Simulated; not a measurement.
Question: Species: Fm2+. Configuration: [Rn] 5f(up 6.75, down 5.25) (fractional occupations, a model configuration). Calculated with a radial shooting solver on a logarithmic mesh with Libxc functionals: scalar-relativistic Kohn-Sham, PBE, spin-polarised, spherical densities, finite nucleus; Fermi nuclear charge, rms radius 5.89 fm (estimated from 0.836 A^(1/3) + 0.57 fm). Some entries of the table are withheld. Estimate them.

| orbital | occ. | eigenvalue (eV) | r(max) (bohr) |
|---|---|---|---|
| 1s down | 1 | -142574.0 | 0.006920 |
| 1s up | 1 | -142574.0 | 0.006920 |
| 2s up | 1 | -27562.64 | 0.04225 |
| 2s down | 1 | -27562.63 | 0.04225 |
| 2p up | 3 | -22160.64 | 0.03708 |
| 2p down | 3 | -22160.63 | 0.03708 |
| 3s up | 1 | -7149.869 | 0.1203 |
| 3s down | 1 | -7149.657 | 0.1203 |
| 3p up | 3 | -5678.306 | 0.1253 |
| 3p down | 3 | -5678.080 | 0.1253 |
| 3d up | 5 | -4561.240 | 0.1029 |
| 3d down | 5 | -4561.061 | 0.1029 |
| 4s up | 1 | -1916.294 | 0.2669 |
| 4s down | 1 | -1916.160 | 0.2669 |
| 4p up | 3 | -1437.221 | 0.2895 |
| 4p down | 3 | -1437.112 | 0.2895 |
| 4d up | 5 | -1011.606 | 0.2919 |
| 4d down | 5 | -1011.483 | 0.2919 |
| 4f up | 7 | -581.1964 | 0.2496 |
| 4f down | 7 | -580.9966 | 0.2497 |
| 5s up | 1 | -450.6975 | 0.5432 |
| 5s down | 1 | -450.0742 | 0.5430 |
| 5p up | 3 | -297.2047 | 0.6084 |
| 5p down | 3 | -296.4114 | 0.6082 |
| 5d up | 5 | -151.6580 | 0.6782 |
| 5d down | 5 | -150.7444 | 0.6778 |
| 6s up | 1 | -74.9682 | (1) |
| 6s down | 1 | -74.1875 | (2) |
| 6p up | 3 | -39.9024 | 1.394 |
| 6p down | 3 | -39.3638 | 1.398 |
| 5f up | 6.75 | -20.1125 | 0.8248 |
| 5f down | 5.25 | -19.2524 | 0.8247 |

Answer: 
(1) 6s up r(max) (bohr): 1.140
(2) 6s down r(max) (bohr): 1.141

Run time: the run behind this took 0.38 s of wall time on one thread (processor not recorded).
